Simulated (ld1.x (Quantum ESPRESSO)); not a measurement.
# Building the TM potential for Po (PBEsol, fully relativistic).

* Element: polonium (Po)
* Generator: ld1.x (Quantum ESPRESSO) 7.5
* Type: norm-conserving Troullier–Martins (Kleinman–Bylander form)
* Functional: PBEsol
* Relativity: fully relativistic
* Frozen core: [Xe] 4f14 5d10
* Valence charge: 6
* Reference configuration: 6s2 6p4
* Partial waves: 6s (bound): rc 1.60 bohr; 6p (bound): rc 2.50 bohr
* Local potential: the p channel
* Core correction: none

Open shells are filled in proportion to 2j + 1 (rel_dist='average').

All-electron outer shells of the reference configuration (PBEsol, scalar-relativistic, ld1.x):

| shell | level (eV) | outermost node (bohr) | outermost maximum (bohr) |
| --- | --- | --- | --- |
| 5p | -106.14 | 0.47 | 0.83 |
| 5d | -33.20 | 0.50 | 0.99 |
| 6s | -16.97 | 0.96 | 1.79 |
| 6p | -5.65 | 1.11 | 2.30 |

Calculated quality:

```json
{
 "Cutoffs needed": "45 Ry and 90 Ry (the cutoffs (Ry, on a coarse ladder) from which the occupation-weighted sum of valence levels, in a spherical-Bessel basis at the reference potential, stays within 10 and 1 mRy of its value at 400 Ry)",
 "Ghost test": "no extra level below or beside the all-electron valence levels (s, p1/2, p3/2, d, f tested) (spherical-Bessel basis up to 400 Ry, 20 bohr box)",
 "Largest excitation error": "+544 meV (all-electron minus pseudo) for 6s2 6p0, out of 7 test configurations"
}
```

The potential misses its own reference levels by up to 1.8 eV, so it is not fit for use.

Generation and tests took about 4.7 s on one core of a shared server CPU.
